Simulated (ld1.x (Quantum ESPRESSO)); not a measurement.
nickel (Ni): TM semilocal pseudisation with PBEsol, scalar-relativistic reference atom.

The input file (ld1.x (Quantum ESPRESSO) 7.5):

```
&input
   title='Ni', zed=28., rel=1, dft='PBESOL', iswitch=3,
   config='[Ar] 3d8 4s2 4p0',
   nld=3, rlderiv=1.30, eminld=-10.0, emaxld=5.0, deld=0.04
 /
 &inputp
   pseudotype=1, tm=.true., lloc=0,
   nlcc=.false.,
   file_pseudopw='Ni.pp', file_wfcaegen='ae.wfc', file_wfcncgen='nc.wfc'
 /
3
3P  2  1   6.00   0.00  1.20  1.20  0.0
3D  3  2   8.00   0.00  0.80  0.80  0.0
3S  1  0   2.00   0.00  0.95  0.95  0.0
 &test
   configts(1)='3s2 3p6 3d8 4s2 4p0'
 /
```

Command:

```bash
ld1.x < Ni.in > Ni.out
```

The program printed (shortened: banner, matrices, multipoles, cross overlaps and the repeated all-electron block are left out):

```
Program LD1 v.7.5
     --------------------------- All-electron run ----------------------------

     Ni
     scalar relativistic calculation

     atomic number is 28.00
     dft =PBESOL   lsd =0 sic =0 latt =0  beta=0.20 tr2=1.0E-14
     Exchange-correlation= PBESOL
                           (   1   4  10   8   0   0   0)
     mesh =1195 r(mesh) =  98.77016 a.u. xmin = -7.00 dx = 0.01250
     1 Ry =  13.60569312 eV, c = 137.03599908

     n l     nl                  e(Ry)          e(Ha)          e(eV)
     1 0     1S 1( 2.00)      -603.0081      -301.5041     -8204.3437
     2 0     2S 1( 2.00)       -72.0919       -36.0459      -980.8602
     2 1     2P 1( 6.00)       -62.0452       -31.0226      -844.1684
     3 0     3S 1( 2.00)        -8.1420        -4.0710      -110.7772
     3 1     3P 1( 6.00)        -5.2371        -2.6186       -71.2545
     3 2     3D 1( 8.00)        -0.6542        -0.3271        -8.9004
     4 0     4S 1( 2.00)        -0.4162        -0.2081        -5.6621
     4 1     4P 1( 0.00)        -0.0876        -0.0438        -1.1922

     final scf error:  5.1E-15 reached in  39 iterations

     Etot =   -3038.473244 Ry,   -1519.236622 Ha,  -41340.534517 eV

     Ekin =    3080.334450 Ry,    1540.167225 Ha,   41910.085242 eV
     Encl =   -7295.645835 Ry,   -3647.822917 Ha,  -99262.318363 eV
     Eh   =    1300.641018 Ry,     650.320509 Ha,   17696.122551 eV
     Exc  =    -123.802877 Ry,     -61.901438 Ha,   -1684.423945 eV

     normalization and overlap integrals

     s(1S/1S) =  1.000000  <r> =   0.0541  <r2> =    0.0039  r(max) =   0.0353
     s(2S/2S) =  1.000000  <r> =   0.2451  <r2> =    0.0709  r(max) =   0.2055
     s(2P/2P) =  1.000000  <r> =   0.2154  <r2> =    0.0570  r(max) =   0.1641
     s(3S/3S) =  1.000000  <r> =   0.7406  <r2> =    0.6339  r(max) =   0.6410
     s(3P/3P) =  1.000000  <r> =   0.7790  <r2> =    0.7171  r(max) =   0.6491
     s(3D/3D) =  1.000000  <r> =   1.0113  <r2> =    1.3894  r(max) =   0.6252
     s(4S/4S) =  1.000000  <r> =   2.7945  <r2> =    9.1358  r(max) =   2.2374
     s(4P/4P) =  1.000000  <r> =   4.3319  <r2> =   22.9842  r(max) =   3.1355

     ------------------------ End of All-electron run ------------------------

     --------------------- Generating NC pseudopotential ---------------------

      Generating local pot.: lloc=0, matching radius rcloc =   0.9500

      Wfc   3P  rcut= 1.213  Using Troullier-Martins method

      Wfc   3D  rcut= 0.793  Using Troullier-Martins method

     ------------------- End of pseudopotential generation -------------------

     Computing logarithmic derivative in   1.29896
     Computing logarithmic derivative in   1.29896
     Computing the partial wave expansion
       no projector for channel:   0
     R is outside the sphere for l=    1 j= 0.00
     R is outside the sphere for l=    2 j= 0.00

     ---------------------- Testing the pseudopotential ----------------------

     Ni
     scalar relativistic calculation

     atomic number is 28.00   valence charge is 18.00
     dft =PBESOL   lsd =0 sic =0 latt =0  beta=0.20 tr2=1.0E-14
     mesh =1195 r(mesh) =  98.77016 xmin = -7.00 dx = 0.01250

     n l     nl             e AE (Ry)        e PS (Ry)    De AE-PS (Ry)
     1 0     3S   1( 2.00)       -8.14198       -8.14204        0.00007
     2 1     3P   1( 6.00)       -5.23711       -5.23712        0.00001
     3 2     3D   1( 8.00)       -0.65417       -0.65410       -0.00007
     2 0     4S   1( 2.00)       -0.41616       -0.43378        0.01762  !
     3 1     4P   1( 0.00)       -0.08762       -0.08870        0.00107

     eps = 8.0E-15  iter = 30

     Etot =   -3038.473244 Ry,   -1519.236622 Ha,  -41340.534517 eV
     Etotps =  -340.048482 Ry,    -170.024241 Ha,   -4626.595289 eV

     Ekin =     135.033890 Ry,      67.516945 Ha,    1837.229670 eV
     Encl =    -721.124817 Ry,    -360.562408 Ha,   -9811.402958 eV
     Ehrt =     296.406680 Ry,     148.203340 Ha,    4032.818325 eV
     Ecxc =     -32.690684 Ry,     -16.345342 Ha,    -444.779409 eV
     Epseu=     -17.673551 Ry,      -8.836776 Ha,    -240.460917 eV

     ---------------------- End of pseudopotential test ----------------------
```

Generation and configuration tests took about 2 s on one core of a shared server CPU.

Transferability test of the new file with ld1.x, input:

```
&input
   title='Ni', zed=28., rel=1, dft='PBESOL', iswitch=2,
   config='[Ar] 3d8 4s2 4p0'
 /
 &test
   file_pseudo='Ni.pp', nconf=8,
   configts(1)='3s2 3p6 3d8 4s2 4p0',
   configts(2)='3s2 3p6 3d8 4s1 4p0',
   configts(3)='3s2 3p6 3d8 4s0 4p0',
   configts(4)='3s2 3p6 3d7 4s0 4p0',
   configts(5)='3s2 3p6 3d6 4s0 4p0',
   configts(6)='3s2 3p6 3d9 4s0 4p0',
   configts(7)='3s1 3p6 3d8 4s2 4p0',
   configts(8)='3s2 3p6 3d8 4s0 4p2'
 /
```

```bash
ld1.x < Ni.test.in > Ni.test.out
```

Pseudopotential blocks of its output, shortened (energy terms left out; the distinct warnings before each block abridged to one line each):

```
     ---------------------- Testing the pseudopotential ----------------------

     n l     nl             e AE (Ry)        e PS (Ry)    De AE-PS (Ry)
     1 0     3S   1( 2.00)       -8.14198       -8.14204        0.00007
     2 1     3P   1( 6.00)       -5.23711       -5.23712        0.00001
     3 2     3D   1( 8.00)       -0.65417       -0.65410       -0.00007
     2 0     4S   1( 2.00)       -0.41616       -0.43378        0.01762  !
     3 1     4P   1( 0.00)       -0.08762       -0.08870        0.00107

     eps = 2.7E-15  iter = 57

     Etot =   -3038.473244 Ry,   -1519.236622 Ha,  -41340.534517 eV
     Etotps =  -340.048481 Ry,    -170.024241 Ha,   -4626.595281 eV

     ---------------------- End of pseudopotential test ----------------------

          ---------------------- Testing the pseudopotential ----------------------

     n l     nl             e AE (Ry)        e PS (Ry)    De AE-PS (Ry)
     1 0     3S   1( 2.00)       -8.81180       -8.82434        0.01254  !
     2 1     3P   1( 6.00)       -5.90798       -5.92051        0.01254  !
     3 2     3D   1( 8.00)       -1.31961       -1.33187        0.01225  !
     2 0     4S   1( 1.00)       -0.96845       -0.99771        0.02926  !
     3 1     4P   1( 0.00)       -0.55314       -0.56012        0.00698  !

     eps = 9.7E-15  iter = 29

     Etot =   -3037.787020 Ry,   -1518.893510 Ha,  -41331.197968 eV
     Etotps =  -339.338862 Ry,    -169.669431 Ha,   -4616.940421 eV
     dEtot_ae =       0.686224 Ry
     dEtot_ps =       0.709619 Ry,   Delta E=      -0.023395 Ry

     ---------------------- End of pseudopotential test ----------------------

          ---------------------- Testing the pseudopotential ----------------------

     n l     nl             e AE (Ry)        e PS (Ry)    De AE-PS (Ry)
     1 0     3S   1( 2.00)       -9.58546       -9.61323        0.02777  !
     2 1     3P   1( 6.00)       -6.68239       -6.71010        0.02772  !
     3 2     3D   1( 8.00)       -2.08291       -2.11001        0.02710  !
     2 0     4S   1( 0.00)       -1.57641       -1.61976        0.04335  !
     3 1     4P   1( 0.00)       -1.08772       -1.10289        0.01517  !

     eps = 6.2E-15  iter = 66

     Etot =   -3036.518386 Ry,   -1518.259193 Ha,  -41313.937317 eV
     Etotps =  -338.034079 Ry,    -169.017040 Ha,   -4599.187946 eV
     dEtot_ae =       1.954858 Ry
     dEtot_ps =       2.014402 Ry,   Delta E=      -0.059544 Ry

     ---------------------- End of pseudopotential test ----------------------

          ---------------------- Testing the pseudopotential ----------------------

     n l     nl             e AE (Ry)        e PS (Ry)    De AE-PS (Ry)
     1 0     3S   1( 2.00)      -11.04312      -11.07806        0.03494  !
     2 1     3P   1( 6.00)       -8.12347       -8.15772        0.03425  !
     3 2     3D   1( 7.00)       -3.45662       -3.48877        0.03215  !
     2 0     4S   1( 0.00)       -2.43992       -2.50263        0.06272  !
     3 1     4P   1( 0.00)       -1.84973       -1.87148        0.02175  !

     eps = 9.7E-15  iter =105

     Etot =   -3033.766837 Ry,   -1516.883419 Ha,  -41276.500594 eV
     Etotps =  -335.252564 Ry,    -167.626282 Ha,   -4561.343500 eV
     dEtot_ae =       4.706407 Ry
     dEtot_ps =       4.795917 Ry,   Delta E=      -0.089511 Ry

     ---------------------- End of pseudopotential test ----------------------

          ---------------------- Testing the pseudopotential ----------------------

     n l     nl             e AE (Ry)        e PS (Ry)    De AE-PS (Ry)
     1 0     3S   1( 2.00)      -12.69658      -12.73775        0.04117  !
     2 1     3P   1( 6.00)       -9.75639       -9.79558        0.03919  !
     3 2     3D   1( 6.00)       -5.02992       -5.06451        0.03459  !
     2 0     4S   1( 0.00)       -3.40905       -3.49774        0.08868  !
     3 1     4P   1( 0.00)       -2.72761       -2.75758        0.02997  !

     eps = 6.2E-15  iter =163

     Etot =   -3029.539189 Ry,   -1514.769595 Ha,  -41218.980514 eV
     Etotps =  -330.991023 Ry,    -165.495511 Ha,   -4503.362282 eV
     dEtot_ae =       8.934054 Ry
     dEtot_ps =       9.057458 Ry,   Delta E=      -0.123404 Ry

     ---------------------- End of pseudopotential test ----------------------

          Warning: convergence not achieved
     ---------------------- Testing the pseudopotential ----------------------

     n l     nl             e AE (Ry)        e PS (Ry)    De AE-PS (Ry)
     1 0     3S   1( 2.00)       -8.37906       -8.39849        0.01943  !
     2 1     3P   1( 6.00)       -5.48645       -5.50605        0.01960  !
     3 2     3D   1( 9.00)       -0.95142       -0.97136        0.01995  !
     2 0     4S   1( 0.00)       -0.83906       -0.86774        0.02868  !
     3 1     4P   1( 0.00)       -0.46406       -0.47349        0.00942  !

     eps = 1.1E-13  iter =201

     Etot =   -3038.012846 Ry,   -1519.006423 Ha,  -41334.270486 eV
     Etotps =  -339.552308 Ry,    -169.776154 Ha,   -4619.844506 eV
     dEtot_ae =       0.460398 Ry
     dEtot_ps =       0.496173 Ry,   Delta E=      -0.035775 Ry

     ---------------------- End of pseudopotential test ----------------------

          ---------------------- Testing the pseudopotential ----------------------

     n l     nl             e AE (Ry)        e PS (Ry)    De AE-PS (Ry)
     1 0     3S   1( 1.00)       -9.41915       -9.41306       -0.00608  !
     2 1     3P   1( 6.00)       -6.49896       -6.49271       -0.00624  !
     3 2     3D   1( 8.00)       -1.83955       -1.83864       -0.00091
     2 0     4S   1( 2.00)       -1.11168       -1.14226        0.03058  !
     3 1     4P   1( 0.00)       -0.64636       -0.64993        0.00357

     eps = 5.1E-15  iter = 40

     Etot =   -3029.718043 Ry,   -1514.859021 Ha,  -41221.413939 eV
     Etotps =  -331.294185 Ry,    -165.647093 Ha,   -4507.487020 eV
     dEtot_ae =       8.755201 Ry
     dEtot_ps =       8.754296 Ry,   Delta E=       0.000905 Ry

     ---------------------- End of pseudopotential test ----------------------

          ---------------------- Testing the pseudopotential ----------------------

     n l     nl             e AE (Ry)        e PS (Ry)    De AE-PS (Ry)
     1 0     3S   1( 2.00)       -8.41185       -8.42829        0.01644  !
     2 1     3P   1( 6.00)       -5.50764       -5.52409        0.01644  !
     3 2     3D   1( 8.00)       -0.91605       -0.93157        0.01552  !
     2 0     4S   1( 0.00)       -0.57760       -0.60506        0.02746  !
     3 1     4P   1( 2.00)       -0.20744       -0.21362        0.00618  !

     eps = 7.3E-15  iter =164

     Etot =   -3037.771887 Ry,   -1518.885944 Ha,  -41330.992073 eV
     Etotps =  -339.309067 Ry,    -169.654534 Ha,   -4616.535040 eV
     dEtot_ae =       0.701357 Ry
     dEtot_ps =       0.739414 Ry,   Delta E=      -0.038057 Ry

     ---------------------- End of pseudopotential test ----------------------
```
